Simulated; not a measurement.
# Molecular dynamics of Cl2H5NSi

input.yaml

```yaml
crystal:
  periodic: [false, false, false]
  atoms:
    - { symbol: Si, position_ang: [-0.527848, -0.536812, -0.076792] }
    - { symbol: H, position_ang: [1.154441, -0.972153, 0.429026] }
    - { symbol: Cl, position_ang: [-0.149048, -1.704432, -1.772736] }
    - { symbol: Cl, position_ang: [-1.111574, -1.26037, 1.798584] }
    - { symbol: H, position_ang: [-1.848113, 0.009753, -0.501938] }
    - { symbol: H, position_ang: [1.228015, 0.092662, 0.3126] }
    - { symbol: "N", position_ang: [0.465149, 1.069885, -0.006775] }
    - { symbol: H, position_ang: [0.186765, 1.741893, 0.713689] }
    - { symbol: H, position_ang: [0.602215, 1.559673, -0.895455] }
basis:
  gaussian: { orbitals: def2-SVP }
hamiltonian:
  xc: b3lyp
  dispersion: d4
md:
  timestep: 0.5
  n_steps: 200
  ensemble: nve
  temperature: 100.0
  initial_velocities: maxwell_boltzmann
  seed: 10313
```

Launched with:

```bash
$ dft run input.yaml --threads 2 --pin off --max-ram 3072MiB --backend cpu --events-out ev --progress --plain --runs-dir out
```

It starts at the highest image of a converged band. Of that band: Neighbouring images differ by up to 1.5 eV, so the band resolves the path poorly. A vibrational analysis at the climbing image gives one clearly imaginary mode, 1490i cm⁻¹: a first-order saddle point.

Output, in part (step lines, the closing report, with atoms numbered from 0):

```
md step     0: t =     0.00 fs  T =   100.0 K  F+E_penalty+E_count = -34485.24733025 eV  E_kin = 0.090482 eV  conserved = -34485.15684825 eV  (26 SCF iters)
md step     1: t =     0.50 fs  T =    98.1 K  F+E_penalty+E_count = -34485.24556240 eV  E_kin = 0.088747 eV  conserved = -34485.15681588 eV  (24 SCF iters)
md step     2: t =     1.00 fs  T =    92.8 K  F+E_penalty+E_count = -34485.24072198 eV  E_kin = 0.083984 eV  conserved = -34485.15673782 eV  (23 SCF iters)
md step     3: t =     1.50 fs  T =    85.5 K  F+E_penalty+E_count = -34485.23402219 eV  E_kin = 0.077378 eV  conserved = -34485.15664384 eV  (24 SCF iters)
md step     4: t =     2.00 fs  T =    77.8 K  F+E_penalty+E_count = -34485.22693403 eV  E_kin = 0.070369 eV  conserved = -34485.15656513 eV  (24 SCF iters)
md step     5: t =     2.50 fs  T =    70.9 K  F+E_penalty+E_count = -34485.22069550 eV  E_kin = 0.064172 eV  conserved = -34485.15652394 eV  (23 SCF iters)
md step     6: t =     3.00 fs  T =    65.7 K  F+E_penalty+E_count = -34485.21595809 eV  E_kin = 0.059430 eV  conserved = -34485.15652766 eV  (23 SCF iters)
md step     7: t =     3.50 fs  T =    62.0 K  F+E_penalty+E_count = -34485.21266934 eV  E_kin = 0.056102 eV  conserved = -34485.15656739 eV  (24 SCF iters)
[... lines left out ...]
Total energy: -34486.99288367 eV, -1267.3736123515 hartree
Atom 0 at    -1.035519    -0.249863    -0.217219 Å, force     2.267114     0.916910    -0.348909 eV/Å
Atom 1 at     6.757470    -6.848606     2.346964 Å, force    -0.141787    -0.340572    -0.339604 eV/Å
Atom 2 at    -0.057786    -1.648836    -1.483253 Å, force    -0.499568     0.633742    -0.035611 eV/Å
Atom 3 at    -0.916604    -1.264332     1.578929 Å, force    -0.248798     0.394072     0.332392 eV/Å
Atom 4 at    -2.454210    -0.090489    -0.618717 Å, force     0.200890     0.082706     0.015402 eV/Å
Atom 5 at     6.968530    -6.340866     2.852895 Å, force     0.141770     0.340611     0.339608 eV/Å
Atom 6 at    -0.031168     1.274307    -0.203568 Å, force    -1.303414    -1.448105     0.722768 eV/Å
Atom 7 at     0.440564     1.604030     0.649217 Å, force    -0.476996    -0.417378    -0.213976 eV/Å
Atom 8 at     0.586109     1.456244    -0.980971 Å, force     0.060789    -0.161986    -0.472071 eV/Å
Dipole moment:     0.051225     0.411679     0.004602 e Å
```

The steps, from the saved trajectory:

```
time (fs)  T (K)  potential energy less start (eV)  conserved less start (meV/atom)
      0.0    100                             0.000                             0.00
      3.0     66                             0.031                             0.04
      6.0     46                             0.049                             0.04
      9.0     89                             0.010                             0.02
     12.0    194                            -0.085                             0.06
     15.0    455                            -0.322                             0.00
     18.0    838                            -0.668                             0.01
     21.0   1272                            -1.060                             0.03
     24.0   1636                            -1.391                            -0.08
     27.0   1820                            -1.557                            -0.09
     30.0   1842                            -1.576                             0.00
     33.0   1818                            -1.554                             0.06
     36.0   1866                            -1.598                             0.05
     39.0   2052                            -1.766                            -0.06
     42.0   2230                            -1.928                            -0.10
     45.0   2245                            -1.941                             0.01
     48.0   2138                            -1.843                             0.06
     51.0   2011                            -1.729                             0.01
     54.0   1919                            -1.646                            -0.05
     57.0   1880                            -1.611                            -0.03
     60.0   1901                            -1.629                             0.03
     63.0   1939                            -1.664                             0.03
     66.0   1892                            -1.622                            -0.04
     69.0   1695                            -1.444                            -0.08
     72.0   1471                            -1.240                             0.01
     75.0   1446                            -1.218                             0.08
     78.0   1620                            -1.375                             0.01
     81.0   1775                            -1.516                            -0.04
     84.0   1826                            -1.562                            -0.06
     87.0   1786                            -1.526                            -0.01
     90.0   1733                            -1.477                             0.07
     93.0   1762                            -1.503                             0.01
     96.0   1852                            -1.585                            -0.04
     99.0   1976                            -1.698                            -0.02
```

The run went to its last step. The conserved energy stayed within 0.11 meV per atom of its start (net change -0.055 meV per atom), so the integration is sound. The kinetic energy rose, since the run started high on the potential surface and went downhill. It ends in pieces (Cl2H3NSi + H2), so much of that is their flight and rotation, not heat. A run of 0.1 ps of so small a system gives no equilibrium averages. The orbitals stay closed-shell, which can raise the energy where a bond breaks towards radicals; this wasn't checked here.

Between its relaxed ends the band would form Si1–N7, H2–H6 and break Si1–H2, H6–N7. These pairs go: Si1–N7 1.89 → 1.83 Å, H2–H6 1.07 → 0.75 Å, Si1–H2 1.81 → 10.53 Å, H6–N7 1.28 → 10.79 Å. In the last frame they stand as after the step (other bonds may differ from the relaxed reactants and products). It ends as Cl2H3NSi + H2. Pairs count as bonded within 1.25 times the sum of covalent radii (0.12 Å more for H–H).

Last frame:

```xyz
9
Properties=species:S:1:pos:R:3
Si -1.036 -0.250 -0.217
H 6.758 -6.849 2.347
Cl -0.058 -1.649 -1.483
Cl -0.917 -1.264 1.579
H -2.454 -0.090 -0.619
H 6.968 -6.341 2.853
N -0.031 1.274 -0.204
H 0.441 1.604 0.649
H 0.586 1.456 -0.981
```

The run took 2.3 min on 2 threads of AMD EPYC 9R45 96-Core Processor (Zen 5) (shared host), peak memory 0.21 GiB.
